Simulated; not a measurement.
Species: Ra I. Configuration: [Rn] 7s2. All-electron calculation, scalar-relativistic Kohn-Sham, LDA (Slater exchange, Perdew-Wang correlation), spin-polarised, spherical densities, finite nucleus; Fermi nuclear charge, rms radius 5.7211 fm. Program: a radial shooting solver on a logarithmic mesh with Libxc functionals.

Normalised radial functions P(r) = r R(r), r in bohr:

```
   r/bohr * 6p, o 7s, + 6d (the largest magnitude, 0.811, reaches the edge; | marks zero, & curves that meet)
0.0007831                             &
 0.001087                             &o
 0.001497                             &o
 0.002078                             &o
 0.002862                             &o
 0.003973                             &o
 0.005471                             +&
 0.007595                             +&
  0.01046                             +o*
   0.0144                             &  *
     0.02                             &   *
  0.02754                            o|+   *
  0.03823                           o |+  *
  0.05264                            o| &
  0.07308                           * o  +
   0.1006                       *     | o+
   0.1397                        *    |+o
   0.1924                           +o| *
   0.2649                         &   |        *
   0.3678                          + o|    *
   0.5065                     *       | +  o
   0.7031               *             |   o  +
   0.9683                         o  *|    +
    1.344                     o    +  |                  *
    1.851                  +       o  |                          *
     2.57             +               |        o          *
    3.539             +               |        *       o
    4.873                +            |  *            o
    6.765                     +       *         o
    9.316                         +   *  o
    12.93                            +*o
```

6p: eigenvalue -16.713 eV, 4 radial nodes at r = 0.0631, 0.180, 0.419, 0.978 bohr, <r> = 2.10 bohr, 90 % of the charge inside 3.05 bohr. 7s: eigenvalue -3.419 eV, 6 radial nodes at r = 0.0167, 0.0678, 0.174, 0.385, 0.835, 2.00 bohr, <r> = 4.68 bohr, 90 % of the charge inside 6.85 bohr. 6d (empty): eigenvalue -1.437 eV, 3 radial nodes at r = 0.165, 0.449, 1.22 bohr, <r> = 4.22 bohr, 90 % of the charge inside 6.80 bohr.

Timing: the run behind this needed 6.8 s on one thread (processor not recorded).
